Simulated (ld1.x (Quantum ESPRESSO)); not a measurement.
**hydrogen (H) TM: all-electron and pseudo phase curves**

```
Element                 : H (Z = 1)
Generator               : ld1.x (Quantum ESPRESSO) 7.5
Type                    : norm-conserving Troullier–Martins (Kleinman–Bylander form)
Functional              : PBE
Relativity              : scalar-relativistic
Frozen core             : none
Valence charge          : 1
Reference configuration : 1s1
Partial waves           : 2p channel at 0.1 Ry: rc 0.85 bohr; 1s (bound): rc 1.10 bohr
Local potential         : the s channel
Core correction         : none
```

The phase is arctan(r·u′/u) with u = r·R(r), unwrapped; energies in Ry, scanned from -2 to 5 Ry. A pole is an energy at which the radial function vanishes at the test radius. The pseudo phase is shifted by a multiple of π to meet the all-electron one at the reference energy, and phase errors are pseudo minus all-electron; the curves can meet again beyond the range given. Levels narrower than the energy grid can be missing from the lists of poles.

```tsv
channel	radius (bohr)	reference energy (Ry)	poles, all-electron	poles, pseudo	unbroken range about the reference energy with phases within 0.05 rad	phase error 1 Ry above the reference energy (rad)
s	1.20	-0.48	3.15	3.21	the whole range	+0.002
p	1.20	0.10	none	none	the whole range	-0.000
```

Phases in the p channel:

```tsv
E (Ry)	all-electron	pseudo
-2.00	1.135	1.135
-1.76	1.123	1.123
-1.52	1.109	1.109
-1.28	1.095	1.095
-1.04	1.079	1.079
-0.80	1.062	1.062
-0.56	1.043	1.043
-0.32	1.022	1.022
-0.08	1.000	1.000
0.16	0.975	0.975
0.40	0.947	0.947
0.64	0.916	0.916
0.88	0.882	0.882
1.12	0.843	0.843
1.36	0.799	0.799
1.60	0.750	0.749
1.84	0.693	0.692
2.08	0.628	0.627
2.32	0.554	0.552
2.56	0.470	0.466
2.80	0.374	0.369
3.04	0.266	0.259
3.28	0.146	0.137
3.52	0.017	0.006
3.76	-0.118	-0.132
4.00	-0.255	-0.271
4.24	-0.389	-0.407
4.48	-0.515	-0.535
4.72	-0.631	-0.652
4.96	-0.736	-0.756
```

Cost: the calculation behind this took 0.26 s of wall time on one thread (processor not recorded).
